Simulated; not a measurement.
Consider the redistribution: `CCS[Si](O)(O)O` + `FCS[SiH3]` → `O[Si](O)(O)CF` + `CCSS[SiH3]`.

Program: an electronic-structure code. Geometries: PBE0-D4/def2-TZVP. ΔE: electronic, gas phase. CCSD(T)/CBS adds triple-zeta CCSD(T) − MP2 to the extrapolated MP2 energy (def2 sets, frozen cores). Functionals use def2-TZVPP. B3LYP here is the variant with VWN-RPA as its local correlation; programs differ in this. Each species was taken in one conformer, which may not be the lowest.

| level | ΔE (kJ/mol) | difference from CCSD(T)/CBS |
| --- | --- | --- |
| PBE0-D4 | 56.4 | 0.9 |
| B3LYP-D4 | 51.7 | -3.8 |
| ωB97X-V | 58.5 | 3.0 |
| PBE0 | 56.0 | 0.5 |
| HF/def2-TZVPP | 60.6 | 5.1 |
| MP2/def2-TZVPP | 61.3 | 5.8 |
| CCSD/def2-TZVPP | 59.2 | 3.7 |
| CCSD(T)/def2-TZVPP | 59.3 | 3.8 |
| HF/def2-QZVPP | 60.1 | 4.6 |
| MP2/def2-QZVPP | 59.0 | 3.5 |
| CCSD(T)/CBS | 55.5 | 0 |

Largest T1 diagnostic among the species: 0.012.

From PBE to PBE0 (25 % exact exchange), in def2-TZVPP and without D4, ΔE moves by +3.5 kJ/mol.

CCSD(T)/CBS has its own doubt, a few kJ/mol and more with outer-core shells, so smaller differences from it don't rank the levels.

Wall-clock times of runs on species here: PBE0-D4/def2-TZVP vibrational analysis (2 runs), 2.3 to 9.5 min each. They ran on 2 to 4 threads of Arm Neoverse V1 or Intel Xeon at 2.5 GHz. Shared hosts; development build.
